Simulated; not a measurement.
Compare A (`NC1=[CH][GeH2][O]1`) with its isomer B (`C=[N][GeH]1[CH2][O]1`).

Gas-phase electronic energies from the program, PBE0-D4/def2-TZVP geometries. CCSD(T)/CBS adds triple-zeta CCSD(T) − MP2 to the extrapolated MP2 energy (def2 sets, frozen cores). DFT in def2-TZVPP. B3LYP here is the variant with VWN-RPA as its local correlation; programs differ in this. For Ge outer-core shells are correlated without core-valence functions, which leaves a few kJ/mol of doubt a bond. Scalar relativity is left out up to krypton. Each species was taken in one conformer, which may not be the lowest.

(1) Which is lower in electronic energy at CCSD(T)/CBS, and by how much? (Estimate.)

(2) Give E(B) − E(A) in kJ/mol with HF/def2-TZVPP, MP2/def2-TZVPP, B2PLYP, PBE0-D4, r2SCAN-D4, ωB97M-V, B3LYP-D4. (An estimate is asked.)

Largest T1 diagnostic: 0.015.

Results:

(1) The calculation gave: A, by 100.6 kJ/mol.

(2) The calculation gave: HF/def2-TZVPP 125.6, MP2/def2-TZVPP 107.6, B2PLYP 103.0, PBE0-D4 122.9, r2SCAN-D4 114.1, ωB97M-V 115.3, B3LYP-D4 103.6. None reverses the order clearly.

From PBE to PBE0 (25 % exact exchange), in def2-TZVPP and without D4, E(B) − E(A) moves by +16.3 kJ/mol. In def2-TZVPP, CCSD(T) changes the Hartree–Fock value by −25.6 kJ/mol (the triples alone add −4.6 kJ/mol) and MP2 changes it by −18.0 kJ/mol.

Wall times of runs on species here (10 atoms): PBE0-D4/def2-TZVPP single point (2 runs), 1.2 to 2 s each; B3LYP-D4/def2-TZVPP single point (2 runs), 2 to 3.1 s each; PBE0-D4/def2-TZVP relaxation (2 runs), 12 to 28 s each; CCSD(T)/def2-TZVPP single point (2 runs), 65 s to 1.8 min each. They ran on 4 threads of AMD EPYC 9R45 or Intel Xeon Platinum 8488C. The hosts were shared, and the program was a development build.
